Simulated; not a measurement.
Species: the curium ion Cm20+. Configuration: [Xe] 4f14 5d8.

All-electron calculation, scalar-relativistic Kohn-Sham, PBE, spin-unpolarised, spherical densities, point nucleus. Program: a radial shooting solver on a logarithmic mesh with Libxc functionals.

Energy parts (eV):
part                       energy
total                  -846133.59
kinetic                1017259.58
electron-nucleus      -2128633.01
Hartree                 278659.84
exchange-correlation    -13420.00

Orbitals (lengths in bohr, moments of r in powers of bohr; r(max) is where P^2 peaks; r(90%) holds 90 % of the orbital's charge):
orbital	occ.	eigenvalue (eV)	r(90%)	<r>	r(max)
1s	2	-129420.8	0.0238	0.01277	0.007486
2s	2	-24954.16	0.0840	0.05363	0.04511
2p	6	-20458.59	0.0830	0.05065	0.03909
3s	2	-6710.351	0.204	0.1385	0.1281
3p	6	-5476.014	0.215	0.1438	0.1320
3d	10	-4482.282	0.203	0.1311	0.1082
4s	2	-2066.953	0.426	0.2980	0.2843
4p	6	-1663.730	0.465	0.3228	0.3061
4d	10	-1285.046	0.492	0.3336	0.3084
4f	14	-893.6310	0.499	0.3245	0.2651
5s	2	-780.8752	0.840	0.5993	0.5789
5p	6	-647.5686	0.936	0.6653	0.6407
5d	8	-511.6837	1.05	0.7385	0.7034

The highest occupied level is 5d at -511.68 eV. The density falls to 0.001 e/bohr^3 at r = 1.75 bohr.

Timing: the run behind this took 0.2 s (wall time) on one thread (processor not recorded).
